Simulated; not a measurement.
Trial structure: [ZnF]+, multiplicity 3.

```xyz
2

Zn    -0.4068    -0.4302    -0.6118
F      0.4068     0.4302     0.6118
```
Charge +1, spin multiplicity 3.

Where does a relaxation with PBE0/def2-TZVP, unrestricted as run take it?

After 6 energy evaluations the energy has fallen by 1.30 eV and it ends as a unit of Zn + F held by a long Zn1···F2 bond of 2.48 Å (total charge +1). Against the intended bonding: No longer counted as bonds: Zn1–F2 (1.70 → 2.48 Å). The end point (C∞v): minimum.

Final geometry:
```xyz
2

Zn    -0.5930    -0.6271    -0.8918
F      0.5930     0.6271     0.8918
```

At this level the state lies 2.50 eV above the end found at multiplicity 1. At the end point <S²> = 2.00. Which piece holds the charge and spin is not read from the run. Bonds are judged by distance (1.2 times the sum of covalent radii, 1.32 for bridging hydrogen, 1.5 where pieces are held stiffly; atoms across a flat four-ring of two O, N, S or halogen bridges, and doubly bridged s-block atoms, are not joined).
